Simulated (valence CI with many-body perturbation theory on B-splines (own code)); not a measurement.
**Mc CII: calculated level list**

Computed by configuration interaction combined with many-body perturbation theory (CI+MBPT): four valence electrons over a frozen Dirac-Fock core [Ne], a basis of 9 s, 9 p, 8 d, 6 f, 3 g, 1 h functions for each j, with the one-electron correlation potential Σ1, the two-electron term Σ2, the three-electron term Σ3, Breit, model QED; selected CI, second order for the rest, scaled by the run's own slope (own B-spline code, finite nucleus).

No measured spectrum was set against this ion. As an estimate, large intervals hold to a few tenths of a per cent, small ones and those within an open d or f shell to about a per cent. The start configuration was taken from a lighter ion of the sequence.

Levels 1 to 44 of 44, with energies above the lowest level, (3s^2 3p1/2^2) J=0. "Leading %" is the weight of the configuration and term that name the level; weights of strongly mixed levels are sums over their largest components and can fall short, so below about 35 % the name and the second component can differ from the true leading terms, or belong to a minority configuration. In the jj column 3d3/2^4 stands for four electrons in 3d with j = 3/2. Lifetimes count E1, E2, E3, M1 and M2 decay at the calculated energies, and are blank where another channel may lead or the interval is too uncertain; long ones can be off by a factor of two.

```tsv
No.	Configuration	Term	J	E (eV)	Leading %	g	Lifetime	Second component	Leading jj
1	3s²3p²	³P	0	0.0	67			33 % 3s²3p² ¹S	3s^2 3p1/2^2 (100 %)
2	3s²3p²	³P	1	3484.7	100	1.469	4.71 ps		3s^2 3p1/2 3p3/2 (100 %)
3	3s²3p²	¹D	2	3497.4	66	1.127	28.3 ps	34 % 3s²3p² ³P	3s^2 3p1/2 3p3/2 (100 %)
4	3s3p³	³P°	2	3818.2	48	1.453	12.8 ps	23 % 3s3p³ ⁵S°	3s 3p1/2^2 3p3/2 (98 %)
5	3s3p³	¹P°	1	3856.8	24	1.040	21.9 fs	22 % 3s3p³ ³D°	3s 3p1/2^2 3p3/2 (74 %)
6	3s²3p3d	³F°	2	3869.8	74	0.737	30.8 ps	19 % 3s²3p3d ¹D°	3s^2 3p1/2 3d3/2 (98 %)
7	3s²3p3d	³D°	1	3966.8	37	0.887	2.21 fs	24 % 3s²3p3d ¹P°	3s^2 3p1/2 3d3/2 (74 %)
8	3s3p²3d	³D	1	4213.7	49	0.459	7.01 ps	32 % 3s3p²3d ⁵F	3s 3p1/2^2 3d3/2 (100 %)
9	3s3p²3d	³D	2	4228.3	30	1.068	4.54 ps	16 % 3s3p²3d ³F	3s 3p1/2^2 3d3/2 (100 %)
10	3s²3p3d	³P°	2	4521.3	48	1.259	233 fs	35 % 3s²3p3d ³D°	3s^2 3p1/2 3d5/2 (100 %)
11	3s²3p3d	³F°	3	4526.7	46	1.074	267 fs	32 % 3s²3p3d ¹F°	3s^2 3p1/2 3d5/2 (100 %)
12	3s3p²3d	³D	3	4856.1	40	1.301	265 fs	16 % 3s3p²3d ⁵D	3s 3p1/2^2 3d5/2 (100 %)
13	3s3p²3d	³D	2	4884.4	27	1.028	242 fs	23 % 3s3p²3d ³F	3s 3p1/2^2 3d5/2 (100 %)
14	3s²3p²	³P	2	7002.9	66	1.296	1.11 ps	33 % 3s²3p² ¹D	3s^2 3p3/2^2 (99 %)
15	3s²3p²	¹S	0	7038.7	66		1.33 ps	33 % 3s²3p² ³P	3s^2 3p3/2^2 (99 %)
16	3s3p³	³D°	2	7281.8	50	1.492	22.2 fs	44 % 3s3p³ ⁵S°	3s 3p1/2 3p3/2^2 (95 %)
17	3s3p³	³D°	3	7316.5	96	1.283	30.6 fs		3s 3p1/2 3p3/2^2 (96 %)
18	3s3p³	³P°	0	7330.5	80		19.4 fs	19 % 3s²3p3d ³P°	3s 3p1/2 3p3/2^2 (80 %)
19	3s3p³	¹D°	2	7353.5	50	1.094	9.49 fs	18 % 3s²3p3d ³D°	3s 3p1/2 3p3/2^2 (65 %)
20	3s3p³	³P°	1	7359.3	24	1.225	13.0 fs	20 % 3s3p³ ³S°	3s 3p1/2 3p3/2^2 (72 %)
21	3s3p³	³P°	1	7384.4	35	1.294	3.36 fs	26 % 3s3p³ ³S°	3s 3p1/2 3p3/2^2 (99 %)
22	3s²3p3d	³F°	3	7427.5	50	1.042	5.06 fs	38 % 3s²3p3d ¹F°	3s^2 3p3/2 3d3/2 (96 %)
23	3s²3p3d	³P°	1	7448.4	39	1.105	2.45 fs	29 % 3s²3p3d ³D°	3s^2 3p3/2 3d3/2 (72 %)
24	3s²3p3d	³P°	0	7449.1	80		3.16 fs	20 % 3s3p³ ³P°	3s^2 3p3/2 3d3/2 (80 %)
25	3s²3p3d	³D°	2	7449.4	32	1.030	2.02 fs	27 % 3s3p³ ¹D°	3s^2 3p3/2 3d3/2 (60 %)
26	3s3p²3d	⁵F	2	7647.5	35	1.067	93.2 fs	16 % 3s3p²3d ³F	3s 3p1/2 3p3/2 3d3/2 (87 %)
27	3s3p²3d	⁵D	0	7656.7	77		404 fs	14 % 3s3p²3d ³P	3s 3p1/2 3p3/2 3d3/2 (97 %)
28	3s3p²3d	⁵D	1	7660.0	47	1.058	161 fs	24 % 3s3p²3d ⁵F	3s 3p1/2 3p3/2 3d3/2 (100 %)
29	3s3p²3d	⁵F	3	7669.9	38	1.080	135 fs	36 % 3s3p²3d ³F	3s 3p1/2 3p3/2 3d3/2 (100 %)
30	3p⁴	³P	2	7699.6	35	1.236	13.0 fs	18 % 3p⁴ ¹D	3p1/2^2 3p3/2^2 (53 %)
31	3s3p²3d	³G	4	7700.5	34	1.100	2.21 ps	24 % 3s3p²3d ¹G	3s 3p1/2 3p3/2 3d3/2 (100 %)
32	3s3p²3d	³F	2	7723.8	50	0.891	9.59 fs	10 % 3s²3d² ³F	3s 3p1/2 3p3/2 3d3/2 (85 %)
33	3p⁴	¹S	0	7728.2	40		11.4 fs	20 % 3p⁴ ³P	3p1/2^2 3p3/2^2 (60 %)
34	3s3p²3d	¹F	3	7741.3	29	1.010	4.19 fs	28 % 3s3p²3d ³G	3s 3p1/2 3p3/2 3d3/2 (100 %)
35	3s3p²3d	³D	1	7752.4	34	0.897	3.82 fs	14 % 3s3p²3d ⁵F	3s 3p1/2 3p3/2 3d3/2 (100 %)
36	3s3p²3d	³D	3	7755.5	26	1.117	4.32 fs	18 % 3s3p²3d ³G	3s 3p1/2 3p3/2 3d3/2 (100 %)
37	3s3p²3d	³D	1	7758.1	29	1.440	4.29 fs	27 % 3s3p²3d ⁵P	3s 3p1/2 3p3/2 3d3/2 (100 %)
38	3s3p²3d	³D	2	7767.1	18	1.226	2.81 fs	12 % 3s3p²3d ⁵P	3s 3p1/2 3p3/2 3d3/2 (84 %)
39	3s²3d²	³F	2	7805.5	19	0.985	2.14 fs	19 % 3s3p²3d ³F	3s 3p1/2 3p3/2 3d3/2 (55 %)
40	3s3p²3d	³D	1	7813.0	34	0.996	2.05 fs	28 % 3s3p²3d ¹P	3s 3p1/2 3p3/2 3d3/2 (100 %)
41	3s3p²3d	³P	0	7820.4	28		2.52 fs	21 % 3s²3d² ³P	3s^2 3d3/2^2 (34 %)
42	3s²3d²	³F	2	7879.6	38	0.860	1.45 fs	15 % 3s²3d² ¹D	3s^2 3d3/2^2 (54 %)
43	3s²3d²	³P	0	7925.6	38		1.34 fs	28 % 3s3p²3d ³P	3s^2 3d3/2^2 (61 %)
44	3s²3p3d	³F°	4	8000.1	99	1.215	2.72 ps		3s^2 3p3/2 3d5/2 (99 %)
```

The ionisation energy to 3s²3p ²P°1/2 of the next ion comes out as 20866 eV. All 44 levels together are meant to be complete up to 8008.5 eV.

The run behind this took 26 s of wall time on one thread of Arm Neoverse V2. The host was shared, so the time is rough.
